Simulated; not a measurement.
CH4O2SeSi, SMILES `O[Si]1([SeH])CO1`. Total charge 0; spin multiplicity 1.

Cartesian coordinates in Å:
```
O -1.8717 0.5530 0.5763
Si -0.4833 -0.1274 0.0715
Se -1.1636 -1.9088 -1.1044
C 1.1076 0.6959 -0.0652
O 0.7942 -0.2216 1.0935
H -1.8101 1.2476 1.2355
H 0.2304 -2.2742 -1.3904
H 1.2755 1.7205 0.2623
H 1.9212 0.3149 -0.6792
```

Task: What are the harmonic wavenumbers in cm⁻¹ at PBE0-D4/def2-TZVP (finite differences of forces, unscaled)? (An estimate is asked.)

Result: The calculation gave: 108, 162, 206, 227, 264, 315, 398, 653, 697, 742, 762, 820, 934, 1068, 1094, 1146, 1466, 2447, 3096, 3173, 3908.

Task: Is this a minimum?

Result: Yes, all 21 modes are real.

Task: Give the ideal-gas thermochemistry at 298.15 K and 1 bar (rigid rotor, harmonic oscillator; point group C1, symmetry number 1).

Result: Zero-point energy 141.7 kJ/mol; H(298) − E = 162.7 kJ/mol; entropy 353.2 J/(mol·K), of which translation 171.8, rotation 116.8, vibration 64.7; G(298) − E = 57.4 kJ/mol.

Task: And at 400, 500, 600, 800 and 1000 K?

Result: 
```tsv
T (K)	H − E (kJ/mol)	S (J/mol/K)	G − E (kJ/mol)
400	174.5	387.1	19.6
500	187.6	416.3	-20.6
600	201.8	442.1	-63.5
800	232.5	486.3	-156.5
1000	265.6	523.2	-257.6
```

Task: Rotational constants (cm⁻¹)?

Result: 0.1611, 0.05152, 0.04258.

Wall times of runs on this molecule (9 atoms): PBE0-D4/def2-TZVP relaxation, 23 s; PBE0-D4/def2-TZVP vibrational analysis, 79 s. They ran on 4 threads of Intel Xeon 6975P-C. The hosts were shared with other jobs. The program was a development build.
